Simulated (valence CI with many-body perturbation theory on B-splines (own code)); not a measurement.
# Bk¹⁴⁺: calculated level list

Computed by configuration interaction combined with many-body perturbation theory (CI+MBPT): five valence electrons over a frozen Dirac-Fock core [Xe] 4f14 5d10, radial functions for each j: 7 s, 7 p, 7 d, 7 f, 4 g, 2 h, with the one-electron correlation potential Σ1 (screened to all orders), the two-electron term Σ2, the three-electron term Σ3, Breit, model QED; selected single and double excitations, second order for the rest, scaled by the run's own slope (own B-spline code, finite nucleus).

No measured levels were compared; by estimate terms of the open shell hold to a few per cent of their energy, and close levels can change places; configurations with another count of f electrons can be misplaced by thousands of cm⁻¹. Among the levels kept, up to 1600 cm⁻¹ of a level comes from second order outside the variational space, and about a tenth of that is noise between levels of different J, which matters for small intervals. The lowest computed level is not the ground level that NIST lists (°, for many ions itself from theory).

Levels 181 to 218 of 218, with energies above the lowest level, (5f5/2 6s^2 6p1/2^2) J=5/2. "Leading %" is the weight of the configuration and term that name the level; weights of strongly mixed levels are sums over their largest components and can fall short. In the jj column 3d3/2^4 stands for four electrons in 3d with j = 3/2. Lifetimes count E1, E2, E3, M1 and M2 decay at the calculated energies, and are blank where another channel may lead or the interval is too uncertain; long ones can be off by a factor of two.

| No. | Configuration | Term | J | E (cm⁻¹) | Leading % | Leading jj | g | Lifetime |
| --- | --- | --- | --- | --- | --- | --- | --- | --- |
| 181 | 5f³6s6p | ⁴L | 13/2 | 338400 | 49 | 5f5/2^2 5f7/2 6s 6p1/2 (72 %) | 0.916 | 1.34 ns |
| 182 | 5f³6s6p | ⁴K | 11/2 | 339320 | 17 | 5f5/2^2 5f7/2 6s 6p1/2 (78 %) | 1.098 | 819 ps |
| 183 | 5f³6s6p | ⁴G | 11/2 | 339570 | 30 | 5f5/2^2 5f7/2 6s 6p1/2 (59 %) | 1.182 | 834 ps |
| 184 | 5f³6s6p | ⁶H | 15/2 | 341080 | 39 | 5f5/2 5f7/2^2 6s 6p1/2 (43 %) | 1.215 | 793 ps |
| 185 | 5f³6s6p | ⁴F | 5/2 | 341330 | 22 | 5f5/2^2 5f7/2 6s 6p1/2 (50 %) | 1.102 | 676 ps |
| 186 | 5f³6s6p | ⁴K | 17/2 | 341390 | 37 | 5f5/2^2 5f7/2 6s 6p1/2 (46 %) | 1.171 | 622 ps |
| 187 | 5f³6s6p | ⁴F | 9/2 | 341420 | 15 | 5f5/2^2 5f7/2 6s 6p1/2 (62 %) | 1.112 | 510 ps |
| 188 | 5f³6s6p | ⁴H | 7/2 | 341460 | 42 | 5f5/2 5f7/2^2 6s 6p1/2 (50 %) | 0.900 | 900 ps |
| 189 | 5f³6s6p | ⁴M | 15/2 | 343900 | 28 | 5f5/2^2 5f7/2 6s 6p1/2 (66 %) | 0.991 | 1.82 ns |
| 190 | 5f³6s6p | ⁶P | 5/2 | 344810 | 28 | 5f5/2^2 5f7/2 6s 6p1/2 (65 %) | 1.494 | 565 ps |
| 191 | 5f³6s6p | ⁴F | 7/2 | 345170 | 17 | 5f5/2^2 5f7/2 6s 6p1/2 (73 %) | 1.123 | 589 ps |
| 192 | 5f³6s6p | ⁴I | 9/2 | 345580 | 18 | 5f5/2^2 5f7/2 6s 6p1/2 (60 %) | 1.101 | 559 ps |
| 193 | 5f³6s6p | ⁶F | 3/2 | 346090 | 24 | 5f5/2^2 5f7/2 6s 6p1/2 (44 %) | 1.077 | 1.40 ns |
| 194 | 6s²6p³ | ²P° | 1/2 | 346730 | 82 | 6s^2 6p1/2 6p3/2^2 (82 %) | 0.594 | 7.41 μs |
| 195 | 5f³6s6p | ⁴G | 9/2 | 347720 | 16 | 5f5/2^2 5f7/2 6s 6p1/2 (55 %) | 1.093 | 621 ps |
| 196 | 5f³6s6p | ⁴G | 5/2 | 348450 | 37 | 5f5/2^2 5f7/2 6s 6p1/2 (73 %) | 0.910 | 475 ps |
| 197 | 5f²6s6p² | ⁴P | 1/2 | 348540 | 27 | 5f7/2^2 6s 6p1/2^2 (44 %) | 1.865 | 396 ps |
| 198 | 5f³6s6p | ⁴I | 11/2 | 349340 | 25 | 5f5/2^2 5f7/2 6s 6p1/2 (51 %) | 1.015 | 1.93 ns |
| 199 | 5f³6s6p | ⁴F | 7/2 | 350030 | 17 | 5f5/2^2 5f7/2 6s 6p1/2 (57 %) | 1.182 | 614 ps |
| 200 | 5f³6s6p | ⁴F | 5/2 | 350310 | 23 | 5f5/2 5f7/2^2 6s 6p1/2 (50 %) | 1.092 | 867 ps |
| 201 | 5f³6s6p | ⁶F | 9/2 | 351060 | 18 | 5f5/2^2 5f7/2 6s 6p1/2 (47 %) | 1.138 | 736 ps |
| 202 | 5f³6s6p | ⁴H | 11/2 | 351330 | 20 | 5f5/2 5f7/2^2 6s 6p1/2 (49 %) | 1.094 | 913 ps |
| 203 | 5f³6s6p | ⁴K | 13/2 | 351340 | 27 | 5f5/2^2 5f7/2 6s 6p1/2 (48 %) | 1.056 | 519 ps |
| 204 | 5f³6s6p | ⁴F | 3/2 | 351890 | 22 | 5f5/2^2 5f7/2 6s 6p1/2 (37 %) | 1.143 | 533 ps |
| 205 | 5f³6s6p | ²F | 7/2 | 352140 | 24 | 5f5/2^2 5f7/2 6s 6p1/2 (46 %) | 1.016 | 607 ps |
| 206 | 5f³6s6p | ⁴F | 7/2 | 352280 | 18 | 5f5/2^2 5f7/2 6s 6p1/2 (63 %) | 1.115 | 580 ps |
| 207 | 5f³6s6p | ²F | 5/2 | 353350 | 16 | 5f5/2^2 5f7/2 6s 6p1/2 (72 %) | 1.158 | 640 ps |
| 208 | 5f³6s6p | ⁶F | 11/2 | 353720 | 26 | 5f5/2 5f7/2^2 6s 6p1/2 (53 %) | 1.199 | 683 ps |
| 209 | 5f³6s6p | ⁴D | 1/2 | 353980 | 36 | 5f5/2 5f7/2^2 6s 6p1/2 (41 %) | 0.707 | 488 ps |
| 210 | 5f³6s6p | ⁴D | 3/2 | 354820 | 29 | 5f5/2^2 5f7/2 6s 6p1/2 (70 %) | 1.060 | 619 ps |
| 211 | 5f³6s6p | ⁴H | 13/2 | 355190 | 25 | 5f5/2^2 5f7/2 6s 6p1/2 (64 %) | 1.147 | 562 ps |
| 212 | 5f³6s6p | ⁴I | 9/2 | 355600 | 28 | 5f5/2^2 5f7/2 6s 6p1/2 (47 %) | 0.998 | 1.24 ns |
| 213 | 5f³6s6p | ⁴K | 11/2 | 355720 | 18 | 5f5/2^2 5f7/2 6s 6p1/2 (56 %) | 1.024 | 580 ps |
| 214 | 5f³6s6p | ⁶P | 7/2 | 355870 | 29 | 5f5/2 5f7/2^2 6s 6p1/2 (60 %) | 1.456 | 1.14 ns |
| 215 | 5f³6s6p | ⁶D | 1/2 | 356900 | 23 | 5f5/2^2 5f7/2 6s 6p1/2 (56 %) | 1.528 | 683 ps |
| 216 | 5f³6s6p | ²F | 5/2 | 357030 | 17 | 5f5/2^2 5f7/2 6s 6p1/2 (52 %) | 1.149 | 573 ps |
| 217 | 5f³6s6p | ²L | 15/2 | 357180 | 29 | 5f5/2^2 5f7/2 6s 6p1/2 (64 %) | 1.025 | 469 ps |
| 218 | 5f³6s6p | ⁴F | 3/2 | 358790 | 32 | 5f5/2^2 5f7/2 6s 6p1/2 (67 %) | 0.940 | 457 ps |

Where two levels of one J and parity lie close, their mixing, g and order are uncertain.

Timing: the calculation behind this took 22 min on one thread of Intel Xeon at 2.3 GHz. The host was shared, so the time is rough.
